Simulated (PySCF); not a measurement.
Cu(NH3)(CF3), CH₃CuF₃N (singlet state).
Bonds: Cu1–N2, Cu1–C6, C6–F7, C6–F8, C6–F9. Hydrogens: H3, H4, H5 on N2.

Method: PBE0-D3(BJ)/def2-SVP geometry optimisation, gas phase (PySCF); density fitting, grid level 1; the optimiser is geomeTRIC in internal coordinates, started from a GFN2-xTB structure with every atom displaced at random (about 0.03 Å).

At the end of the run (lengths in Å): N2–H4 1.022, Cu1–C6 1.934, C6–F8 1.361, N2–H3 1.022, Cu1–N2 1.964, C6–F9 1.362, C6–F7 1.361, N2–Cu1–C6 179.4°, F7–C6–F8 104.5°, Cu1–C6–F7 114.4°.

**Question.** These geometries were met on the way; a selection of coordinates is given. Order them by energy above the end point, lowest first.
A. N2–H4 1.011, Cu1–C6 1.947, C6–F8 1.389, N2–H3 1.016, Cu1–N2 1.957, C6–F9 1.352, C6–F7 1.352, N2–Cu1–C6 176.0°, F7–C6–F8 104.5°, Cu1–C6–F7 115.4°
B. N2–H4 1.020, Cu1–C6 1.931, C6–F8 1.369, N2–H3 1.018, Cu1–N2 1.964, C6–F9 1.355, C6–F7 1.354, N2–Cu1–C6 177.6°, F7–C6–F8 104.4°, Cu1–C6–F7 115.2°
C. N2–H4 1.125, Cu1–C6 2.016, C6–F8 1.432, N2–H3 1.049, Cu1–N2 1.951, C6–F9 1.359, C6–F7 1.358, N2–Cu1–C6 174.0°, F7–C6–F8 102.4°, Cu1–C6–F7 116.5°

**Answer.** B (0.007 eV), A (0.031 eV), C (0.401 eV).

| step | E above end (eV) | rms distance from the end, all atoms (Å) | largest force (eV/Å) | rms shift of all bonds from the end (Å) |
| --- | --- | --- | --- | --- |
| 2 | 0.007 | 0.014 | 0.439 | 0.005 |
| 1 | 0.031 | 0.024 | 0.952 | 0.013 |
| 0 | 0.401 | 0.066 | 3.464 | 0.054 |

Rows stand in the order of the answer.

Cost: the PBE0-D3(BJ)/def2-SVP geometry optimisation behind this (9 atoms in its input) took 90 s of wall time on one thread of Intel Xeon at 2.5 GHz, with a peak memory of 0.49 GiB. The host was shared with other jobs.
